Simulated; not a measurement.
Excited configurations of Cm76+: one electron is placed in a higher orbital outside [Ar] 3d1. The ground configuration is [Ar] 3d2. Method: scalar-relativistic Kohn-Sham, PBE, spin-polarised, spherical densities, finite nucleus; open shells are filled with parallel spins first (spin-orbit coupling, left out, can overturn this in heavy ions); Fermi nuclear charge, rms radius 5.8153 fm; computed with a radial shooting solver on a logarithmic mesh with Libxc functionals. Excitation = E - E(ground); binding = E(ion) - E, where the ion is the core of charge +77; n* = 77/sqrt(2 binding) in atomic units.

outer orbital,excitation (eV),binding (eV),eigenvalue (eV),<r> (bohr)
4f,4685.3,5199.9,-5150.1,0.2228
5p,6287.3,3597.8,-3577.6,0.4247
6s,7291.4,2593.8,-2580.3,0.6065
7p,8101.7,1783.5,-1774.0,0.8692
7f,8196.8,1688.3,-1678.2,0.8535

The Delta-SCF ionisation energy is 9885.2 eV (NIST Atomic Spectra Database: 10020 eV, theoretical). Self-interaction in the functional shifts the binding energies and quantum defects, so they are the method's values and not measured ones. Open shells are spherical and high-spin; term and fine-structure splittings are not resolved. Spin-orbit splitting is averaged out at the scalar-relativistic level.

Time and hardware: 7 timed runs behind this took 0.13 to 0.15 s of wall time each (median 0.14 s), on one thread (processor not recorded).
